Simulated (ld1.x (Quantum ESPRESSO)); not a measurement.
## PBE PAW dataset for C, scalar-relativistic all-electron reference.

* Element: carbon
* Generator: ld1.x (Quantum ESPRESSO) 7.5
* Type: PAW
* Functional: PBE
* Relativity: scalar-relativistic
* Frozen core: [He]
* Valence charge: 4
* Reference configuration: 2s1.75 2p2.25
* Partial waves: 2s (bound): rcut 1.15, rcutus 1.25 bohr; 2s channel at 0.05 Ry: rcut 1.15, rcutus 1.25 bohr; 2p (bound): rcut 2.45, rcutus 2.90 bohr; 2p channel at -0.05 Ry: rcut 2.45, rcutus 2.90 bohr; 3d channel at 0.05 Ry: rcut 2.75, rcutus 3.30 bohr
* Local potential: all-electron potential smoothed inside 2.05 bohr (lloc = -1)
* Core correction: Bessel-smoothed model core, default radius (core density twice the valence density)
* Augmentation charge: BESSEL, radius 0.90 bohr

All-electron outer shells of the reference configuration (PBE, scalar-relativistic, ld1.x):

```csv
shell,level (eV),outermost node (bohr),outermost maximum (bohr)
1s,-273.63,–,0.17
2s,-13.87,0.38,1.22
2p,-5.40,–,1.20
```

Calculated quality:

```
Cutoffs needed                            : 8 Ry and 15 Ry (the cutoffs (Ry, on a coarse ladder) from which the occupation-weighted sum of valence levels, in a spherical-Bessel basis at the reference potential, stays within 10 and 1 mRy of its value at 400 Ry)
Ghost test                                : no extra level below or beside the all-electron valence levels (s, p, d, f tested) (spherical-Bessel basis up to 400 Ry, 20 bohr box)
Configuration tests                       : test run stopped at test 3 of 7 (negative rho)
Lowest eigenvalue of the overlap operator : 0.65 (s channel)
```

Generation and tests took about 1.1 s on one core of a shared server CPU.
